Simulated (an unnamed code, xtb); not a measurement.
**Ranking isomers of CH2F2Sn**

3 gas-phase structures of CH2F2Sn, found in a search over its isomers (lower ones may exist). Each was relaxed with GFN2-xTB:

A. `F[CH](F)[SnH]`, a singlet
B. a singlet given by its coordinates
C. `F[CH2][Sn][F]`, a singlet

B (Å):

```xyz
6

C    -1.1150   -1.6340   -0.6753
F    -0.3006   -2.2937   -4.3364
F    -0.2741    0.7825   -3.4605
Sn   -0.7640   -1.0789   -2.7489
H    -1.7217   -0.7784   -0.3274
H    -1.8163   -2.4785   -0.8018
```

Close contacts (Å): C1–Sn4 2.18, F2–Sn4 2.05, F3–Sn4 2.05, C1–H5 1.11, C1–H6 1.10.

Task: Make a reasoned guess at their ranking by r2SCAN-D4/def2-SVP single-point energy.

Result: Calculated order at r2SCAN-D4/def2-SVP: C (0.0), B (30.9), A (33.0) kcal/mol.

Energies above the lowest of each column, in kcal/mol; the last columns are at B3LYP-D3(BJ)/def2-SVP geometries:

```tsv
structure	GFN2-xTB	HF/STO-3G	r2SCAN-D4/def2-SVP	B3LYP-D3(BJ)/def2-SVP	CCSD(T)/def2-TZVP
C	0.0	0.0	0.0	0.0	0.0
B	36.3	76.3	30.9	25.5	14.5
A	36.5	12.1	33.0	34.0	40.2
```

Every level run on C puts it lowest or level with the lowest. Flexible structures stand in one conformer each, not always the lowest. Atoms past krypton carry core potentials in the def2 sets, without spin–orbit terms.

Programs: unnamed code, xtb 6.7.1.

Wall-clock times with 6 atoms in the input: unnamed code (15 runs), 1.8 s to 3.8 min each. They ran on one thread of Intel Xeon at 2.5 GHz (Skylake/Cascade Lake). Each time covers all that its run computed. The hosts were shared, and the unnamed code was a development build.
